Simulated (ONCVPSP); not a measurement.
Cutoff test, H, ONCV

hydrogen (H), optimised norm-conserving Vanderbilt (ONCV), made with ONCVPSP 4.0.1 (LDA (Perdew-Zunger), scalar-relativistic). Core none, reference 1s1. Waves: 1s: rc 1.40 bohr, ncon 3, nbas 7, qcut 5.4 1/bohr, 2 projectors, debl 0.8 Ha; p scattering state at 0.31 Ha: rc 1.25 bohr, ncon 4, nbas 9, qcut 7 1/bohr, 1 projector. Local part: polynomial inside 0.95 bohr (lpopt 5, dvloc0 3 Ha). Core correction: none.

For each optimised wave give the share of its norm inside rc, the residual kinetic energy above qcut (Ha) and the cutoffs (Ha) for errors of 10, 1, 0.1 and 0.01 mHa per electron.

```csv
wave,norm inside rc,residual KE,10 mHa,1 mHa,0.1 mHa,0.01 mHa
1s,0.470,6.5e-05,5.8,10.1,14.0,61.4
s projector 2,0.202,1.1e-04,6.4,10.9,14.8,28.8
p projector 1,0.047,3.9e-07,1.6,4.0,9.3,15.8
```

The occupied waves need 10 Ha and 14 Ha for 1 and 0.1 mHa.

Timing: the ONCVPSP run behind this took 1.7 s on one thread (processor not recorded).
